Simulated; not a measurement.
A set of 12 reactions (redistribution), with CCSD(T)/CBS values in kJ/mol:

```tsv
reaction	ΔE
`[CH3][GeH2][B](O)O` + `BO[SiH3]` → `B[O][GeH2][CH3]` + `OB(O)[SiH3]`	65.7
`C[SiH](F)Br` + `NC[SiH](Cl)Cl` → `N[SiH](F)Br` + `CC[SiH](Cl)Cl`	-105.5
`C=NB(C)[SiH3]` + `B/C(C)=C/C` → `CB(C)[SiH3]` + `B/C(=C\C)N=C`	117.6
`[CH3][AlH][SiH2][SbH2]` + `CC[SiH2]F` → `[CH3][AlH][SiH2]F` + `CC[SiH2][SbH2]`	46.3
`C[Se][GeH2][F]` + `N[CH2][GeH2][OH]` → `C[Se]CN` + `[OH][GeH2][GeH2][F]`	57.8
`[OH][Ge]([OH])([OH])[Cl]` + `N[SiH2][SiH](N)Cl` → `[OH][Ge]([OH])([Cl])[Cl]` + `N[SiH2][SiH](N)O`	-11.6
`CC([SiH3])BF` + `OB[O][SnH3]` → `OBOBF` + `C[CH]([SiH3])[SnH3]`	-61.5
`NB(O)F` + `N[CH2][SnH3]` → `NCB(N)O` + `[F][SnH3]`	40.0
`C/C(F)=[CH]/[GeH3]` + `BC[SiH2]Cl` → `Cl[SiH2][GeH3]` + `BC/C=C(/C)F`	30.2
`[OH][Ge]([OH])([OH])[Cl]` + `C[O][GaH][OH]` → `[OH][GeH]([OH])[OH]` + `C[O][Ga]([OH])[Cl]`	-34.7
`O[SiH](F)NBS` + `F[SiH2]Cl` → `SBCl` + `O[SiH](F)N[SiH2]F`	51.6
`C[SiH2][Se]C=O` + `BO[SiH2]F` → `B[Se][SiH2]C` + `O=CO[SiH2]F`	23.3
```

Calculated with an electronic-structure code (gas phase, PBE0-D4/def2-TZVP geometries, no zero-point term in ΔE). CCSD(T)/CBS is the MP2 limit (def2-TZVPP, def2-QZVPP) plus CCSD(T) − MP2 in def2-TZVPP, frozen cores. This one scheme is used for every species. Double bonds are as drawn, so ΔE can hold a change between cis and trans. Functionals use def2-TZVPP. B3LYP here is the variant with VWN-RPA as its local correlation; programs differ in this. def2 core potentials past Kr. For Br, Ga, Ge, Sb, Se, Sn outer-core shells are correlated without core-valence functions, which leaves a few kJ/mol of doubt a bond. Scalar relativity is left out up to krypton. One conformer a species, not always the lowest.

(1) Give the mean, mean absolute and largest difference (level minus CCSD(T)/CBS, kJ/mol) for: PBE-D4, r2SCAN-D4, PBE0-D4, ωB97X-V, B2PLYP, PBE, r2SCAN, PBE0, B3LYP, HF/def2-TZVPP, CCSD/def2-TZVPP, HF/def2-QZVPP, SCS-MP2/def2-QZVPP, CCSD/CBS(def2). (An estimate is asked.)

The largest T1 diagnostic in the set is 0.015, for `C=NB(C)[SiH3]` (customary mark 0.02).

CCSD(T)/CBS is a level of theory with its own doubt, and the functionals carry their triple-zeta basis error, so these figures describe this set and don't rank the functionals.

## Answers

(1) Computed: 
| level | mean | mean absolute | largest |
| --- | --- | --- | --- |
| PBE-D4 | -1.5 | 8.9 | -24.5 |
| r2SCAN-D4 | 0.1 | 5.6 | -13.7 |
| PBE0-D4 | -1.5 | 5.1 | -17.6 |
| ωB97X-V | -1.7 | 4.5 | -8.0 |
| B2PLYP | 0.0 | 3.2 | -6.5 |
| PBE | -1.5 | 8.9 | -23.9 |
| r2SCAN | 0.2 | 5.5 | -13.5 |
| PBE0 | -1.4 | 4.9 | -17.1 |
| B3LYP | -0.3 | 5.8 | -11.8 |
| HF/def2-TZVPP | -0.7 | 8.4 | -26.4 |
| CCSD/def2-TZVPP | -0.3 | 2.7 | 7.5 |
| HF/def2-QZVPP | -0.8 | 7.8 | -27.0 |
| SCS-MP2/def2-QZVPP | 0.5 | 2.0 | 6.6 |
| CCSD/CBS(def2) | -0.1 | 1.8 | -5.2 |

Wall times of runs on species here (5 to 14 atoms): PBE-D4/def2-TZVPP single point (47 runs), 0.95 to 11 s each on 2 to 4 threads, plus one NVIDIA H100 GPU for 2 of the runs; wB97X-V/def2-TZVPP single point (47 runs), 2.5 to 36 s each on 2 to 4 threads, plus one NVIDIA H100 GPU for 2 of the runs; PBE0-D4/def2-TZVP relaxation (47 runs), 4.6 s to 2.2 min each on 2 to 4 threads, plus one NVIDIA H100 GPU for 6 of the runs; PBE0-D4/def2-TZVP vibrational analysis (30 runs), 21 s to 3.8 min each on 2 to 4 threads, plus one NVIDIA H100 GPU for 2 of the runs. They ran on various AMD EPYC, Arm Neoverse and Intel Xeon processors (where recorded). Some hosts and some GPUs were shared, so the times are rough. The program was a development build.
